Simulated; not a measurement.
Input (SVWN5/def2-TZVPD):

Input:
```yaml
crystal:
  periodic: [false, false, false]
  atoms:
    - {symbol: Sb, position_ang: [0.36954007, -0.02857774, 0.44969742]}
    - {symbol: Cl, position_ang: [0.78583708, 0.32362001, -1.75797415]}
    - {symbol: Cl, position_ang: [-1.89445728, -0.23788677, 0.40888190]}
basis:
  gaussian:
    orbitals: def2-TZVPD
hamiltonian:
  xc: {name: SVWN5}
total_charge: 2
magnetization: {spin_polarized: true, initial_magnetization: 1}
```

End of the output:

```
integrals: 0.07 GiB planned
973 factors; their error is unknown
mean field: 0.59 GiB planned
mean field evaluation 1: about -31455.9292 eV, gradient 5.2e1 eV
mean field evaluation 2: about -31359.2334 eV, gradient 1.4e2 eV
mean field evaluation 4: about -31467.3622 eV, gradient 2.2e1 eV
mean field evaluation 8: about -31469.8311 eV, gradient 7.4e0 eV
mean field evaluation 16: about -31470.2438 eV, gradient 3.0e0 eV
mean field evaluation 32: about -31470.2821 eV, gradient 5.1e-6 eV
mean field evaluation 64: about -31469.9545 eV, gradient 5.6e-1 eV
mean field evaluation 96: about -31469.1788 eV, gradient 4.3e-4 eV
mean field -31470.28207312 eV, -1156.5115348637 hartree, gradient 3.6e-6 eV, S^2 0.752110; 11 other end points of the search recorded, 0 dependent functions left out
reference -31470.28211323 eV, -1156.5115363377 hartree; 28, 27 occupied and 120, 121 virtual orbitals, 973 factors
Total energy: -31470.28211323 eV, -1156.5115363377 hartree
```
